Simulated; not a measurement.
Problem. Excited configurations of the astatine ion At59+: one electron is placed in a higher orbital outside [Ar] 3d7. The ground configuration is [Ar] 3d8. Calculated with a radial shooting solver on a logarithmic mesh with Libxc functionals: Dirac Kohn-Sham, PBE, spin-unpolarised, spherical densities, point nucleus; open shells are shared between the two j in proportion to 2j + 1. Excitation = E - E(ground); binding = E(ion) - E, where the ion is the core of charge +60; n* = 60/sqrt(2 binding) in atomic units. These energies are relativistic, and a one-electron ion of charge +60 with no core already has n* below n in this formula (Dirac formula, point nucleus, mean over j: 4s 3.917, 4d 3.979, 4f 3.991, 5s 4.914, 5p 4.948, 5d 4.976, 6p 5.946, 6d 5.973, 6f 5.985, 7s 6.909, 7p 6.944, 7d 6.972). The quantum defect is therefore taken as that value minus n*, so that it holds no relativistic shift of the bare ion. Eigenvalue and <r> are those of j = l + 1/2.

outer orbital  excitation (eV)  binding (eV)     n*  quantum defect  eigenvalue (eV)  <r> (bohr)
4s                      2399.6        3946.0  3.523           0.394          -3909.2      0.3113
4d                      2952.5        3393.1  3.799           0.180          -3335.8      0.3142
4f                      3162.7        3182.9  3.923           0.068          -3133.8      0.2826
5s                      3951.3        2394.3  4.523           0.391          -2375.5      0.5122
5p                      4083.5        2262.1  4.653           0.295          -2207.0      0.5349
6p                      4812.4        1533.2  5.652           0.294          -1500.6      0.7935
6d                      4888.3        1457.3  5.797           0.176          -1439.4      0.7940
6f                      4940.7        1404.9  5.904           0.080          -1390.0      0.7716
7s                      5192.4        1153.2  6.517           0.392          -1144.6       1.062
7p                      5237.7        1107.9  6.649           0.295          -1086.9       1.102
7d                      5284.4        1061.2  6.794           0.178          -1049.4       1.108

Estimate the row for 5d.

Solution. excitation (eV) 4219.6; binding (eV) 2126.0; n* 4.800; quantum defect 0.176; eigenvalue (eV) -2097.6; <r> (bohr) 0.5297. The Delta-SCF ionisation energy is 6345.6 eV (NIST Atomic Spectra Database: 6279 eV, theoretical). Self-interaction in the functional shifts the binding energies and quantum defects, so they are the method's values and not measured ones. Spin polarisation and multiplet splitting are left out, so open shells lie too high by an amount that depends on their filling. Sharing an open shell by 2j + 1 raises it above the true ground level by a part of the spin-orbit splitting, which enters the differences from NIST.

Beside tabulated values, note that spin-unpolarised runs miss the spin-polarisation part of the exchange energy of open shells.

Cost: 14 timed runs behind this needed 0.07 to 0.1 s of wall time each (median 0.09 s), on one thread of Intel Xeon Platinum 8375C. The hosts were shared, so the times are rough.
